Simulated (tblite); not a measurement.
Species: C4H10OP2.
SMILES with atom numbers: `[O:1]=[P@@H:2]([PH2:3])[CH:4]1[CH2:5][CH2:6][CH2:7]1` (hydrogens: H8 on P2; H9, H10 on P3; H11 on C4; H12, H13 on C5; H14, H15 on C6; H16, H17 on C7)

Computed with GFN2-xTB (tblite), gas phase: L-BFGS steps from a force-field or distance-geometry start until the largest atomic force falls under 0.01 eV/Å.

At the end of the run (lengths in Å): P2–P3 2.173, O1=P2 1.466, P3–H9 1.392, P3–H10 1.391, C4–C7 1.531, P2–C4 1.831, C4–C5 1.535, P2–C4–C7 113.7°, O1–P2–C4 114.2°, P3–P2–C4 107.9°, O1–P2–P3 111.1°, O1–P2–C4–C5 -76°, P2–C4–C5–C6 -105°, C4–C5–C6–C7 -10°, H9–P3–P2–O1 -57°, H8–P2–P3–H9 68°.

Question: These geometries were met on the way; a selection of coordinates is given. Order them by energy above the end point, lowest first.
A. P2–P3 2.207, O1=P2 1.461, P3–H9 1.426, P3–H10 1.418, C4–C7 1.530, P2–C4 1.841, C4–C5 1.536, P2–C4–C7 121.2°, O1–P2–C4 105.3°, P3–P2–C4 111.8°, O1–P2–P3 107.6°, O1–P2–C4–C5 -89°, P2–C4–C5–C6 -124°, C4–C5–C6–C7 0°, H9–P3–P2–O1 -22°, H8–P2–P3–H9 100°
B. P2–P3 2.147, O1=P2 1.535, P3–H9 1.458, P3–H10 1.452, C4–C7 1.475, P2–C4 1.783, C4–C5 1.496, P2–C4–C7 119.7°, O1–P2–C4 106.5°, P3–P2–C4 114.7°, O1–P2–P3 105.4°, O1–P2–C4–C5 -89°, P2–C4–C5–C6 -124°, C4–C5–C6–C7 0°, H9–P3–P2–O1 -17°, H8–P2–P3–H9 97°
C. P2–P3 2.180, O1=P2 1.470, P3–H9 1.391, P3–H10 1.391, C4–C7 1.534, P2–C4 1.835, C4–C5 1.539, P2–C4–C7 119.9°, O1–P2–C4 111.3°, P3–P2–C4 110.5°, O1–P2–P3 110.1°, O1–P2–C4–C5 -93°, P2–C4–C5–C6 -121°, C4–C5–C6–C7 -2°, H9–P3–P2–O1 -23°, H8–P2–P3–H9 100°
D. P2–P3 2.272, O1=P2 1.481, P3–H9 1.393, P3–H10 1.393, C4–C7 1.538, P2–C4 1.872, C4–C5 1.542, P2–C4–C7 124.1°, O1–P2–C4 105.6°, P3–P2–C4 108.4°, O1–P2–P3 110.1°, O1–P2–C4–C5 -90°, P2–C4–C5–C6 -125°, C4–C5–C6–C7 -1°, H9–P3–P2–O1 -30°, H8–P2–P3–H9 99°
E. P2–P3 2.198, O1=P2 1.466, P3–H9 1.386, P3–H10 1.386, C4–C7 1.535, P2–C4 1.836, C4–C5 1.534, P2–C4–C7 123.3°, O1–P2–C4 109.9°, P3–P2–C4 108.5°, O1–P2–P3 110.0°, O1–P2–C4–C5 -92°, P2–C4–C5–C6 -125°, C4–C5–C6–C7 -1°, H9–P3–P2–O1 -29°, H8–P2–P3–H9 94°

Answer: C (0.145 eV), E (0.241 eV), D (0.410 eV), A (0.765 eV), B (1.399 eV).

```json
{"step": "20", "E above end (eV)": "0.145", "rms distance from the end, all atoms (Å)": "0.480", "largest force (eV/Å)": "0.253", "rms shift of all bonds from the end (Å)": "0.004"}
{"step": "9", "E above end (eV)": "0.241", "rms distance from the end, all atoms (Å)": "0.524", "largest force (eV/Å)": "0.316", "rms shift of all bonds from the end (Å)": "0.007"}
{"step": "4", "E above end (eV)": "0.410", "rms distance from the end, all atoms (Å)": "0.544", "largest force (eV/Å)": "1.007", "rms shift of all bonds from the end (Å)": "0.027"}
{"step": "2", "E above end (eV)": "0.765", "rms distance from the end, all atoms (Å)": "0.558", "largest force (eV/Å)": "1.245", "rms shift of all bonds from the end (Å)": "0.015"}
{"step": "0", "E above end (eV)": "1.399", "rms distance from the end, all atoms (Å)": "0.566", "largest force (eV/Å)": "5.342", "rms shift of all bonds from the end (Å)": "0.037"}
```

Rows stand in the order of the answer.

Time and hardware: the GFN2-xTB geometry optimisation behind this (17 atoms in its input) took 0.93 s (wall time) on one thread of Arm Neoverse V1, with a peak memory of 0.18 GiB. The host was shared with other jobs.
